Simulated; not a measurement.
Two structures of C3H10Si, singlet, reached by relaxing down either side of one saddle point (PBE0-D4/def2-TZVP). Energies are electronic, without zero-point energy. Basis: def2-TZVPP and def2-QZVPP; cores frozen in the correlated methods. Extrapolation: Hartree–Fock as exp(−7.88 √X), correlation as X^−2.97. First:

Si1  (0.436, 0.198, -0.085)
C2  (0.555, -1.652, -0.361)
H3  (1.776, 0.805, -0.347)
C4  (-0.049, 0.562, 1.687)
C5  (-0.804, 0.955, -1.268)
H6  (0.854, -1.879, -1.387)
H7  (1.289, -2.104, 0.310)
H8  (-0.409, -2.135, -0.179)
H9  (-1.028, 0.134, 1.920)
H10  (-0.103, 1.639, 1.868)
H11  (0.676, 0.141, 2.389)
H12  (-0.523, 0.766, -2.308)
H13  (-1.801, 0.534, -1.109)
H14  (-0.870, 2.037, -1.130)
(Å)

Second:

```
14
angstrom
Si -1.4548 -0.2601 0.2103
C 1.5129 -1.5572 -0.4854
H 2.0679 -0.6225 -0.4136
C -0.5970 0.6151 1.6612
C -1.0656 1.0182 -1.1393
H 0.7754 -1.4865 -1.2860
H 2.1970 -2.3754 -0.7095
H 1.0183 -1.7650 0.4648
H -1.2568 1.4547 1.9301
H 0.3762 1.0485 1.4130
H -0.5031 -0.0125 2.5493
H -1.2910 0.6645 -2.1470
H -1.7351 1.8695 -0.9407
H -0.0442 1.4087 -1.1069
```

(1) Which bonds change from the first to the second?

(2) Give the saddle point's structure and its height above each. (To be estimated.)

No T1 diagnostic of these runs exceeds 0.016. The restricted Hartree–Fock reference is unstable towards an unrestricted one at one or more of these structures. The end structure is not quite a true minimum (one mode of 68i cm⁻¹).

Answers

(1) C₃H₁₀Si (C[SiH](C)C) → C₂H₆Si (C[Si]C) + CH₄; bonds formed: C2–H3; bonds broken: Si1–C2, Si1–H3.

(2) Computed: 391.2 kJ/mol above the first and 171.7 kJ/mol above the second (CCSD(T) at an estimated basis limit (MP2 extrapolated from triple and quadruple zeta, plus CCSD(T) − MP2 in triple zeta)).
Si1  (-0.622, -0.220, 0.072)
C2  (0.846, -1.625, -0.381)
H3  (0.947, -0.121, -0.175)
C4  (-0.274, 0.601, 1.763)
C5  (-0.793, 1.057, -1.341)
H6  (0.435, -2.056, -1.292)
H7  (1.919, -1.469, -0.533)
H8  (0.721, -2.318, 0.449)
H9  (-1.219, 0.763, 2.288)
H10  (0.248, 1.557, 1.693)
H11  (0.323, -0.074, 2.383)
H12  (-0.446, 0.615, -2.279)
H13  (-1.847, 1.308, -1.477)
H14  (-0.239, 1.982, -1.171)
(Å)

Losses and insertions of silylenes and their heavier kin drive the gas-phase chemistry of silicon and germanium vapour deposition.

For scale, one of the runs: CCSD(T)/def2-TZVPP, 275 basis functions, launched by `dft run in.yaml --threads 4 --pin off --events-out ev --progress --plain --max-ram 9574MiB`. Hardware: 4 CPU threads of an Arm Neoverse V1, shared host. Wall time 2.8 min; peak host memory 7.4 GiB.
